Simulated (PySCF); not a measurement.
Cartesian coordinates (Å):
```xyz
5

N      1.6963     0.0468     0.2580
Si    -0.0713    -0.0020    -0.0108
H     -0.4979     1.2870    -0.6067
H     -0.3817    -1.1204    -0.9334
H     -0.7454    -0.2115     1.2930
```
Charge 0, spin multiplicity 3.

Problem. Predict the highest occupied spin orbital, total energy and dipole moment from PySCF with B3LYP-D3(BJ)/def2-TZVP.

Solution. 
```json
{
 "highest_occupied_spin_orbital": "-8.35 eV",
 "total_energy": "-345.9876 Ha",
 "dipole_moment": "1.73 D"
}
```
